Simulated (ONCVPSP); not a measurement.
indium: ONCV pseudisation with PBE, scalar-relativistic reference atom.

ONCVPSP 4.0.1 was run on this input:

```
# ATOM AND REFERENCE CONFIGURATION
# atsym  z   nc   nv     iexc    psfile
  In 49.00    8    3        4      upf
#
#   n    l    f
    1    0    2.00
    2    0    2.00
    2    1    6.00
    3    0    2.00
    3    1    6.00
    3    2   10.00
    4    0    2.00
    4    1    6.00
    4    2   10.00
    5    0    1.50
    5    1    1.50
#
# PSEUDOPOTENTIAL AND OPTIMIZATION
# lmax
    2
#
#   l,   rc,      ep,       ncon, nbas, qcut
    0    1.60    0.00    4    7    3.30
    1    2.35    0.00    4    9    3.50
    2    1.60    0.00    4    8   10.60
#
# LOCAL POTENTIAL
# lloc, lpopt,  rc(5),   dvloc0
    4    2    1.55    0.00
#
# VANDERBILT-KLEINMAN-BYLANDER PROJECTORs
# l, nproj, debl
    0    2    3.90
    1    2    1.00
    2    1    3.40
#
# MODEL CORE CHARGE
# icmod, fcfact, rcfact
    0    0.00    0.00
#
# LOG DERIVATIVE ANALYSIS
# epsh1, epsh2, depsh
   -2.00    5.00    0.02
#
# OUTPUT GRID
# rlmax, drl
    6.00    0.01
#
# TEST CONFIGURATIONS
# ncnf
    4
# nvcnf
#   n    l    f
    3
    4    2   10.00
    5    0    2.00
    5    1    1.00
#
    3
    4    2   10.00
    5    0    2.00
    5    1    0.00
#
    3
    4    2   10.00
    5    0    1.00
    5    1    0.00
#
    3
    4    2    9.00
    5    0    0.00
    5    1    0.00
#
```

Command:

```bash
oncvpsp.x < In.dat > In.out
```

Resulting log (shortened: citation, most of the input echo, consistency checks and plot data are left out):

```
ONCVPSP  (Optimized Norm-Conservinng Vanderbilt PSeudopotential)
scalar-relativistic version 4.0.1

#   n    l    f        energy (Ha)
    1    0    2.00    -1.0199867E+03
    2    0    2.00    -1.5274778E+02
    2    1    6.00    -1.3709964E+02
    3    0    2.00    -2.9010676E+01
    3    1    6.00    -2.3886598E+01
    3    2   10.00    -1.5933123E+01
    4    0    2.00    -4.4291551E+00
    4    1    6.00    -2.9029720E+00
    4    2   10.00    -7.1496678E-01
    5    0    1.50    -3.2066521E-01
    5    1    1.50    -1.0589608E-01

Reference configufation results
  iterations    21
  all-electron total energy (Ha)   -5.88152994D+03

Begin loop to  construct optimized pseudo wave functions
and semi-local pseudopoentials for all angular momenta

   Wellstate for l =  0  n =  7
     eigenvalue =   3.5793
     asymptotic potential =   4.0793
     half-point radius =  3.1423

Calculating optimized projector #   1

 for l=   0

    Fraction of norm inside rc  0.118107
    Optimizing pswf for qcut=   3.29 a_B^-1,  ecut=   5.43 Ha

optimize: ERROR ps0norm > uunorm, code will stop
```

The run stopped because the continuity conditions at rc already need more norm inside rc than the all-electron wave has, so norm conservation cannot be met.

The run took about 0.33 s on one core of a shared server CPU.
